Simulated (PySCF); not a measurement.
# Dipole moment and polarisability of `Cc1pcpc([SiH3])p1`

C4H7P3Si.
SMILES with atom numbers: `[CH3:1][c:2]1[p:3][cH:4][p:5][c:6]([SiH3:7])[p:8]1` (hydrogens: H9, H10, H11 on C1; H12 on C4; H13, H14, H15 on Si7)

Cartesian coordinates in Å at the GFN2-xTB level; atoms count from 1:
```xyz
15
C4H7P3Si angstrom
C     -2.7256   -1.0003    0.3925
C     -1.5135   -0.1700    0.0343
P     -1.8818    1.3478   -0.7403
C     -0.3580    2.0903   -1.0791
P      1.2992    1.6691   -0.8221
C      1.3006    0.1276   -0.0180
Si     3.0425   -0.5247    0.3938
P      0.0007   -0.9146    0.4769
H     -3.4652   -0.4041    0.9269
H     -3.2050   -1.3845   -0.5093
H     -2.4428   -1.8488    1.0160
H     -0.4691    3.0540   -1.5748
H      3.6777    0.3969    1.3401
H      2.9062   -1.8574    0.9820
H      3.8297   -0.5733   -0.8408
```

Level: PBE0/def2-SVPD (PySCF), static field, nuclei fixed, core orbitals frozen in the response. The polarisability tensor in these axes (au):

```
x   200.43  -1.33   4.76
y    -1.33 149.08 -27.52
z     4.76 -27.52 109.55
```

**Question.** What are the eigenvalues, a third of the trace, and Δα (Δα² = ½Σ(αi − αj)² over the three pairs)?

**Answer.** Principal values 95.31, 162.90 and 200.85 au; mean 153.02 au = 22.68 Å³ = 25.23 × 10⁻⁴⁰ C²·m²/J; Δα = 92.60 au (61 % of the mean).

**Question.** What is the dipole moment, and where does it point?

**Answer.** (-0.93, -0.25, 0.04) D, 0.97 D in size, pointing from the negative to the positive side. Measured along this direction, the outermost atoms are H13 and H15 at the negative end and H9 and H10 at the positive end.

**Question.** In TDDFT the mean static polarisability is Σ f/ω² over all singlet excitations (ω in hartree). How much of it do the 8 lowest give? Their energies (eV) and oscillator strengths: 3.35, 0.0017; 3.47, 0.0130; 3.58, 0.0017; 3.65, 0.0073; 3.66, 0.0052; 4.15, 0.0300; 4.73, 0.3578; 4.76, 0.1950.

**Answer.** They add up to 21.19 au, 13.9 % of the 153.02 au; the largest single term is 11.82 au, from the state at 4.73 eV. Terms in order: 0.11, 0.80, 0.10, 0.41, 0.29, 1.29, 11.82, 6.38 au. Higher excitations give the rest. The strengths listed sum to 0.612.

**Question.** Along which axes do the principal values lie, and how far do the nuclei extend along each?

**Answer.** Largest value along (1.00, -0.06, 0.07), where the nuclei span 7.15 Å; middle along (0.09, 0.89, -0.45), 5.70 Å; least along (-0.03, 0.45, 0.89), 2.39 Å. The response follows the extents in order.

**Question.** What molar refraction does this α imply?

**Answer.** Lorentz–Lorenz: R = (4π/3)N_A α = 2.5225 cm³/(mol·Å³) × 22.68 Å³ = 57.2 cm³/mol, in the limit of long wavelengths.

Isolated species at its GFN2-xTB geometry, gas phase.

The TDDFT PBE0/def2-SVPD run behind this (15 atoms in its input) needed 46 s of wall time on one thread of Arm Neoverse V1, with a peak memory of 0.94 GiB. The host was shared with other jobs, which can slow a run.
